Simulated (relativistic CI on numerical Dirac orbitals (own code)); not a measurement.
Sensitivity of the levels of Bh LVI to α and to the nuclear radius

These numbers are calculated, not measured: Dirac-Coulomb-Breit CI, orbitals from a KLI potential per configuration, derivatives by finite differences, unscaled Slater integrals, QED left out (own radial code, finite nucleus).

Configuration list (outside the closed core [Kr] 4d10): 4f6, 4f5 5s, 4f4 5s2. Levels of other configurations are missing.

With x = (α/α₀)² − 1 an excitation energy changes as ω = ω₀ + qx; K = 2q/ω₀ is the relative enhancement. Terms are leading LS components, so labels can repeat. The field-shift factor is F = δν/δ⟨r²⟩ for the transition from the lowest level.

Lowest level 4f6 3P_0.

```tsv
Level	ω₀ (cm⁻¹)	q (cm⁻¹)	F (GHz/fm²)
4f6 5D_1	220853	248000	65.5
4f6 3H_6	297996	236900	68.2
4f6 5D_2	301040	265500	73.9
4f6 3F_3	331407	260700	74.6
4f6 3G_4	354103	262500	76.4
4f6 3H_5	357766	258600	75.8
4f6 7F_0	470555	493500	132
4f6 5D_2	481861	471200	128
4f6 5G_6	511190	487500	134
4f6 7F_3	519645	494900	135
4f6 3K_7	540112	479300	134
4f6 7F_1	541148	505400	139
4f6 7F_4	543263	497800	137
4f6 7F_5	549590	490600	136
4f6 3M_10	559164	468500	134
4f6 3I_5	564750	484600	136
4f6 5D_2	571617	495100	138
4f6 1L_8	571850	478000	136
4f6 3F_3	585507	493500	139
4f6 5H_4	587759	492800	139
4f6 5G_2	593418	493900	139
4f6 3M_9	594924	479900	138
4f6 3H_6	600272	489800	139
```

At this charge energies of transitions that change n are usually good to better than 1 %, and those within a shell (Δn = 0) to a few per cent.

(1) Which transition from the lowest level has the largest |K|?

## Answers

(1) 4f6 5D_1 at 220853 cm⁻¹, K = 2.25.
